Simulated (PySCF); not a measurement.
## Distorted geometries of [Gd(mal)]2+

[Gd(mal)]2+ (singlet in the valence; each metal's 4f electrons, 7 of them, lie in its core potential, out of spins and levels). PySCF 2.14.0, RKS PBE, Gd lcecp-1-SVP with ECP53, O def2-SVP, C def2-SVP, H def2-SVP; non-relativistic Hamiltonian with scalar-relativistic core potentials where named; density fitting; no spin-orbit coupling. Relaxed geometry:

```xyz
9

Gd    0.0000    0.0000   -0.5441
O     1.3167    0.0000    1.0665
O    -1.3167    0.0000    1.0665
C     1.2293    0.0000    2.3805
C    -1.2293    0.0000    2.3805
C     0.0000    0.0000    3.0563
H     2.1959    0.0000    2.9250
H    -2.1959    0.0000    2.9250
H     0.0000    0.0000    4.1577
```

Question: Order these distorted geometries by energy above the relaxed one, lowest first.
A.
```xyz
9

Gd   -0.0311   -0.0408   -0.5176
O     1.2944    0.0191    1.0797
O    -1.3221    0.0165    1.0476
C     1.2020   -0.0849    2.3990
C    -1.1952    0.0071    2.3552
C     0.0306   -0.0013    2.9949
H     2.2250    0.0364    2.9639
H    -2.1706    0.0545    2.8850
H    -0.0330   -0.0065    4.2061
```
B.
```xyz
9

Gd    0.0956    0.0872   -0.5456
O     1.2085    0.0021    1.2563
O    -1.0881    0.0467    0.9522
C     1.3210   -0.3101    2.3237
C    -1.4274   -0.1728    2.3633
C     0.1459   -0.1088    3.0739
H     2.1341    0.3252    3.0411
H    -2.1135    0.0468    2.7427
H    -0.2761    0.0837    4.2062
```
C.
```xyz
9

Gd   -0.0162   -0.0004   -0.5969
O     1.3299    0.1299    1.1123
O    -1.3505    0.0120    1.2137
C     1.2181   -0.0362    2.4273
C    -1.3664   -0.0816    2.3499
C     0.0978    0.0203    2.9577
H     2.3974   -0.0056    2.8355
H    -2.3184    0.0621    3.0560
H     0.0084   -0.1004    4.0583
```

Answer: A (0.56 eV), C (3.03 eV), B (9.02 eV).

Question: Which forces (eV/Å) act in the one that lies 3.03 eV up?

Answer: 
```
Gd    1.23   0.30   2.61
O    -1.40  -0.51  -4.34
O    -1.61   0.17 -12.99
C    10.44   0.87  -3.20
C     3.52   1.41  12.33
C   -10.74  -1.45   6.85
H    -3.20  -0.30  -0.02
H     1.39  -0.70  -1.16
H     0.37   0.21  -0.09
```
Forces carry noise of the integration grid, about 0.01 to 0.03 eV/Å.

An lcecp potential fixes the number of 4f electrons, so in runs with it no electron can move into or out of that shell.

Run times: 4 timed runs behind this (inputs of 9 atoms) took 5.3 to 38 s of wall time each, on 2 threads of Intel Xeon 6975P-C (Granite Rapids). The hosts were shared with other jobs, which can slow a run.
